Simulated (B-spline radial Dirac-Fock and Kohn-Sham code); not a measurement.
**1s emission of Cm³⁺**

System: curium as Cm³⁺, [Rn] 5f7, inside a Watson sphere of charge -3 and radius 2.2 Å (a model of the Madelung potential; inside it an electron's potential energy is raised by 19.6 eV).

Input file task.json (cfg lists n, l and occupation; rrms is the nuclear radius in fm):

```json
{"items": [{
  "Z": 96,
  "q": 3,
  "cfg": [[1, 0, 2], [2, 0, 2], [2, 1, 6], [3, 0, 2], [3, 1, 6], [3, 2, 10], [4, 0, 2], [4, 1, 6], [4, 2, 10], [4, 3, 14], [5, 0, 2], [5, 1, 6], [5, 2, 10], [5, 3, 7], [6, 0, 2], [6, 1, 6]],
  "A": 247,
  "rrms": 5.8153,
  "watson": [-3, 2.2],
  "do": ["binding", "quiet", "decay"],
  "holes": ["K", "L1", "L2", "L3", "M1", "M2", "M3", "M4", "M5", "N1", "N2", "N3", "N4", "N5", "N6", "N7"]
}]}
```

Run with: `python xray_run.py task.json out`

Level of theory: independent-particle rates on relativistic LDA orbitals of the hole state (multipoles up to L = 3, Coulomb Auger matrix elements, transition energies from Dirac-Fock); a B-spline atomic structure program.

```
 line  multipole  energy (eV)  width (meV)  share (%)
 K-L1         M1     103697.7          171      0.159
  Kα2         E1     104577.5        32500       30.1
  Kα1         E1     109259.9        51000       47.3
 K-M1         M1     121884.2         55.1     0.0512
  Kβ3         E1     122282.9         5840       5.42
  Kβ1         E1     123382.9        11600       10.8
Kβ5''         E2     124002.7          227      0.211
 Kβ5'         E2     124217.6          253      0.235
 K-N1         M1     126538.2         16.4     0.0152
Kβ2''         E1     126720.8         1480       1.37
 Kβ2'         E1     127016.2         3080       2.86
 K-N4         E2     127305.4         69.0     0.0640
 K-N5         E2     127358.9         77.1     0.0716
 K-O2         E1     127915.4          373      0.346
 K-O3         E1     127987.8          773      0.717
 K-O4         E2     128100.5         15.3     0.0142
 K-O5         E2     128111.4         17.0     0.0158
 K-P2         E1     128199.7         68.1     0.0633
 K-P3         E1     128212.5          132      0.122
```

The listed lines hold 100.0 % of the radiative rate. The radiative width is 108 eV in the length form and 110 eV in the velocity form; the two differ because the transition energies are not eigenvalue differences of the potential that gave the orbitals. Kα2/Kα1 is 0.637 and Kβ/Kα is 0.289.

Values without a named source are computed, but for edge energies of neutral atoms, which are taken from tables.
